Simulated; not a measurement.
All-electron atom: the einsteinium anion Es- in [Rn] 5f12 7s2. All-electron calculation, scalar-relativistic Kohn-Sham, LDA (Slater exchange, VWN5 correlation), spin-polarised, spherical densities, point nucleus; open shells are filled with parallel spins first (spin-orbit coupling, left out, can overturn this in heavy ions); hard spherical wall at 6 bohr. Program: a radial shooting solver on a logarithmic mesh with Libxc functionals.

Normalised radial functions P(r) = r R(r), r in bohr:

r         6s down
0.001934   0.1199
0.003027   0.1394
0.004738   0.1445
0.007415   0.1172
0.01161    0.0371
0.01802   -0.0924
0.02821   -0.2062
0.04415   -0.1426
0.0691     0.1568
0.1081     0.2727
0.1693    -0.2113
0.2628    -0.3100
0.4114     0.4970
0.6439     0.1290
1.008     -0.9828
1.577     -0.7954
2.449     -0.2111
3.833     -0.0176
6         0.0000

6s down: eigenvalue -44.740 eV, 5 radial nodes at r = 0.0133, 0.0560, 0.144, 0.316, 0.674 bohr, <r> = 1.29 bohr, 90 % of the charge inside 1.84 bohr.

The calculation behind this took 0.44 s of wall time on one thread (processor not recorded).
